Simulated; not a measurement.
Fr65+, 22 electrons, occupied as [Ar] 3d4.

All-electron calculation, non-relativistic Kohn-Sham, PBEsol, spin-polarised, spherical densities, point nucleus; open shells are filled with parallel spins first (spin-orbit coupling, left out, can overturn this in heavy ions); relativity is left out, which matters for an element this heavy. Program: a radial shooting solver on a logarithmic mesh with Libxc functionals.

Energy parts (hartree):
total: -18109.6220
kinetic: 18108.3068
electron-nucleus: -38190.0062
Hartree: 2188.7838
exchange-correlation: -216.7065

Orbitals (lengths in bohr, moments of r in powers of bohr):
orbital,occ.,eigenvalue (hartree),<r>
1s up,1,-3458.758,0.01739
1s down,1,-3458.734,0.01739
2s up,1,-731.6638,0.07248
2s down,1,-730.5731,0.07243
2p up,3,-713.6140,0.06115
2p down,3,-712.8236,0.06109
3s up,1,-288.3446,0.1730
3s down,1,-287.4614,0.1733
3p up,3,-280.7676,0.1633
3p down,3,-279.7811,0.1636
3d up,4,-268.0611,0.1405
3d down,0,-266.7267,0.1408
4s up,0,-152.7431,0.3221
4s down,0,-152.4407,0.3226
4p up,0,-149.3333,0.3146
4p down,0,-149.0026,0.3152

The highest occupied level is 3d up at -7294.3 eV. The density falls to 0.001 e/bohr^3 at r = 0.53 bohr. Virial ratio -V/T = 2.00007. The electron density at the nucleus is 4.727e+05 e/bohr^3.

Cost: the run behind this took 0.11 s of wall time on one thread of Intel Xeon Platinum 8488C. The host was shared with other jobs, which can slow a run.
